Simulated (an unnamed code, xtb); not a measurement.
One start relaxed at several levels (xtb for GFN2-xTB, else the unnamed code in def2-SVP; the unnamed code runs unrestricted): C3H11Si3 (intended: SMILES C1[SiH]C[SiH2]C[SiH2]1), positions of C1 and Si4 exchanged.

```xyz
17

C      0.0525    -0.7183     1.6260
Si     1.7037    -0.2757    -1.0541
C      1.1654    -1.5045     0.2948
Si     0.1780     0.5487    -1.8379
C     -1.4231     0.1150     0.7714
Si    -0.9614     1.3856    -0.5630
H     -0.3994    -0.1933    -2.3889
H      0.5008     1.2862    -2.5714
H      2.6315     0.7314    -0.5147
H      0.6339    -2.3411    -0.1605
H      2.0478    -1.9308     0.7696
H      0.8222     0.2801     2.3793
H     -0.4244    -1.7515     2.5585
H     -2.0634    -0.6506     0.3291
H     -2.0311     0.6109     1.5290
H     -0.2542     2.5188     0.0532
H     -2.1787     1.8889    -1.2204
```
Charge 0, spin multiplicity 2.

PBE started from a stationary point reached with GFN2-xTB; B3LYP (VWN5) started from a stationary point reached with GFN2-xTB. Bonds are judged by distance (1.2 times the sum of covalent radii, 1.32 for bridging hydrogen, 1.5 where pieces are held stiffly; atoms across a flat four-ring of two O, N, S or halogen bridges, and doubly bridged s-block atoms, are not joined).

The multiplicity alone is fixed; the levels may sit in different spatial states.

| level | first stationary point | lowering from it (kcal/mol) | final structure | point group | C–C bonds (Å) | C–Si bonds (Å) | Si–Si bonds (Å) | lowest mode (cm⁻¹) | rough cost (core-s, shared machine) |
|---|---|---|---|---|---|---|---|---|---|
| GFN2-xTB | minimum | 0.0 | C1C[SiH][SiH2][SiH2]C1 | C1 | 1.532 to 1.535 | 1.910 to 1.918 | 2.294 to 2.314 | 54 | - |
| PBE | minimum | 0.0 | C1C[SiH][SiH2][SiH2]C1 | C1 | 1.542 to 1.548 | 1.915 to 1.921 | 2.341 to 2.359 | 77 | 900 (from a pre-relaxed start) |
| B3LYP (VWN5) | minimum | 0.0 | C1C[SiH][SiH2][SiH2]C1 | C1 | 1.544 to 1.549 | 1.910 to 1.918 | 2.347 to 2.362 | 80 | 2000 (from a pre-relaxed start) |

GFN2-xTB: The intended structure (SMILES C1[SiH]C[SiH2]C[SiH2]1) lies 0.40 kcal/mol higher at this level.
GFN2-xTB: This xTB method has no spin polarisation; the multiplicity only sets the occupations.
PBE: Another start of this set ends 15.0 kcal/mol lower at this level (the intended structure, SMILES C1[SiH]C[SiH2]C[SiH2]1; Cs).
PBE, B3LYP (VWN5): At the end point <S²> = 0.75.
B3LYP (VWN5): Another start of this set ends 18.6 kcal/mol lower at this level (the intended structure, SMILES C1[SiH]C[SiH2]C[SiH2]1; Cs).
